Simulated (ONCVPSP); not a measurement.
**Ra (Z = 88): one change to an ONCV potential, before and after**

- Element: radium (Ra)
- Generator: ONCVPSP 4.0.1
- Type: optimised norm-conserving Vanderbilt (ONCV)
- Functional: LDA (Perdew-Zunger)
- Relativity: scalar-relativistic
- Frozen core: [Xe] 4f14 5d10
- Valence charge: 10
- Reference configuration: 6s2 6p6 7s2
- Partial waves: 6s+7s: rc 2.85 bohr, ncon 4, nbas 8, qcut 3.3 1/bohr, 2 projectors; 6p: rc 3.50 bohr, ncon 4, nbas 8, qcut 3.7 1/bohr, 2 projectors, debl 1.2 Ha; d scattering state at 0.24 Ha: rc 3.25 bohr, ncon 4, nbas 7, qcut 3.4 1/bohr, 2 projectors, debl 3.9 Ha
- Local potential: polynomial inside 1.95 bohr (lpopt 1, dvloc0 0 Ha)
- Core correction: none

In the d channel the program set the typed energies aside and used 0.050, 3.950 Ha.

All-electron outer shells of the reference configuration (LDA (Perdew-Zunger), scalar-relativistic, ld1.x):

| shell | level (eV) | outermost node (bohr) | outermost maximum (bohr) |
| --- | --- | --- | --- |
| 6s | -35.18 | 0.86 | 1.51 |
| 6p | -16.70 | 0.98 | 1.84 |
| 7s | -3.42 | 1.99 | 4.00 |

Change: all radii scaled by about 0.87 (s 2.48, p 3.04, d 2.84 bohr); local potential polynomial inside 1.70 bohr (lpopt 1, dvloc0 0 Ha).

Cutoffs: the cutoffs (Ha) at which the residual kinetic energy of the hardest occupied pseudo-wave falls to 1 and 0.1 mHa per electron; they do not see the model core or the augmentation charge, which bear on the density cutoff. Errors are all-electron minus pseudo energies relative to the spin-unpolarised reference configuration.

Problem. How do hardness, ghosts and transferability respond?

Solution. The potential gets harder (3.9 Ha and 7.1 Ha → 6.8 Ha and 27 Ha); of the 4 tests that both files solve, the error grows in 0 and shrinks in 1 by more than 15 % and 0.3 meV (median size 2.7 → 2.4 meV); neither file shows a bound ghost. A smaller radius makes the pseudo-wave follow the all-electron one further in, where it bends more sharply, so more plane waves are needed.

| quantity | base | changed |
| --- | --- | --- |
| cutoff, loose | 3.9 Ha | 6.8 Ha |
| cutoff, tight | 7.1 Ha | 27 Ha |
| loose cutoff by channel | s 3.9 Ha, p 3.8 Ha | s 6.8 Ha, p 3.5 Ha |
| bound ghosts | none | none |
| GHOST(+) flags under 300 eV | s at 50.6 eV | s at 41.8 eV, p at 75.4 eV |
| error for 6s2 6p6 7s1, meV [ΔE 5.65 eV] | -1.1 | -1.0 |
| error for 6s2 6p6 7s0, meV [ΔE 16.00 eV] | -4.6 | -3.8 |
| error for 6s2 6p6 7s1.5, meV [ΔE 2.26 eV] | -0.4 | -0.4 |
| error for 6s2 6p6 6d1 7s1, meV [ΔE 2.01 eV] | -4.2 | -4.1 |

Base: The cutoffs count occupied waves only; projector 2 of the d channel, the hardest unoccupied one, needs 10 Ha at the loose tolerance.

Of two timed runs behind this, the shorter needed 5.8 s of wall time and the longer 6.1 s, on one thread (processor not recorded).
